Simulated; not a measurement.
Correlation energies from several functionals, in hartree. Species: H 1s1; Th4+ [Rn]; Yb2+ [Xe] 4f14; Rf3+ [Rn] 5f14 7s1. Method: non-relativistic Kohn-Sham, PBE, spin-polarised, spherical densities, point nucleus; computed with a radial shooting solver on a logarithmic mesh with Libxc functionals. Every spin shell is full or empty, so the densities are truly spherical. Functionals are evaluated on that one density, not self-consistently.

| functional | H | Th4+ | Yb2+ | Rf3+ |
|---|---|---|---|---|
| PW92 | -0.021956 | -9.2452 | -7.0468 | -11.073 |
| PZ | -0.022096 | -9.2568 | -7.0501 | -11.088 |
| PBEsol | -0.0076592 | -6.0976 | -4.5943 | -7.4154 |
| LYP | 0 | -4.7584 | -3.6918 | -5.6730 |
| AM05 | -0.019181 | -8.7299 | -6.6221 | -10.497 |
| OP (B88) | 0 | -4.6813 | -3.6192 | -5.5972 |
| TPSS | 0 | -5.4523 | -4.0944 | -6.6610 |
| revTPSS | 0 | -5.4942 | -4.1300 | -6.7051 |
| r2SCAN | 0 | -5.4988 | -4.1668 | -6.7341 |
| B95 | 0 | -6.8370 | -5.0830 | -8.3685 |
| Tao-Mo | 0 | -5.3392 | -3.9984 | -6.5494 |

Cost: 4 timed runs behind this took 0.07 to 0.3 s of wall time each, on one thread (processor not recorded).
